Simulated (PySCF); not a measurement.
## Heavy-atom effects in `C#[C][Hf]([C]#C)([C]#C)[C]#C`, C$_{8}$H$_{4}$Hf

Geometry:
| atom | x (Å) | y (Å) | z (Å) |
| --- | --- | --- | --- |
| Hf1 | -0.022 | 0.002 | 0.000 |
| C2 | 0.006 | -0.008 | 2.172 |
| C3 | 0.033 | -0.016 | 3.400 |
| H4 | 0.062 | -0.023 | 4.477 |
| C5 | 2.023 | -0.014 | -0.728 |
| C6 | 3.182 | -0.022 | -1.133 |
| H7 | 4.200 | -0.033 | -1.486 |
| C8 | -1.033 | 1.789 | -0.715 |
| C9 | -1.598 | 2.804 | -1.112 |
| H10 | -2.092 | 3.695 | -1.463 |
| C11 | -1.042 | -1.774 | -0.727 |
| C12 | -1.600 | -2.784 | -1.147 |
| H13 | -2.090 | -3.669 | -1.516 |

Level of theory for the GIAO shieldings: PBE0/pcSseg-1 (x2c-TZVPall-2c with s functions decontracted on Hf), no solvent, finite nuclei, PBE0-D3(BJ)/def2-SVP geometry (PySCF 2.14.0).

Equivalent atoms are averaged.

Isotropic shieldings, scalar-relativistic X2C:
```tsv
atoms	σ (ppm)
Hf1	2893
C2/C5/C8/C11	44.2
C3/C6/C9/C12	98.3
H4/H7/H10/H13	29.44
```

Question: What does spin–orbit coupling add to each value?

Answer: 
```json
{"atoms": "Hf1", "place against the nearest atom past Zn": "itself", "spin change": "+3151", "σ, full (ppm)": "6044"}
{"atoms": "C2/C5/C8/C11", "place against the nearest atom past Zn": "bonded", "spin change": "-43.5", "σ, full (ppm)": "0.7"}
{"atoms": "C3/C6/C9/C12", "place against the nearest atom past Zn": "2 bonds away", "spin change": "-4.9", "σ, full (ppm)": "93.4"}
{"atoms": "H4/H7/H10/H13", "place against the nearest atom past Zn": "3 bonds away", "spin change": "-0.06", "σ, full (ppm)": "29.38"}
```

Spin change: spin–orbit X2C less spin-free X2C; at a heavy nucleus it also holds the spin-dependent field terms, which shield all compounds of the element alike (a few ppm at F already). Among H and C the largest spin change is at C2/C5/C8/C11 (bonded): deshielded by 43.5 ppm, so its chemical shift rises against a spin-free estimate.

Question: How much does spin–orbit coupling lower the total energy, and what happens to the HOMO–LUMO gap?

Answer: With screened-nuclear spin–orbit coupling the energy falls by 267.2 eV, nearly all of it in the cores of the heavy atoms; the gap goes from 5.61 to 5.60 eV.

Timing: of two timed runs behind this (inputs of 13 atoms), the shorter took 2.7 min of wall time and the longer 11 min, on one thread of Arm Neoverse V1. The hosts were shared with other jobs, which can slow a run.
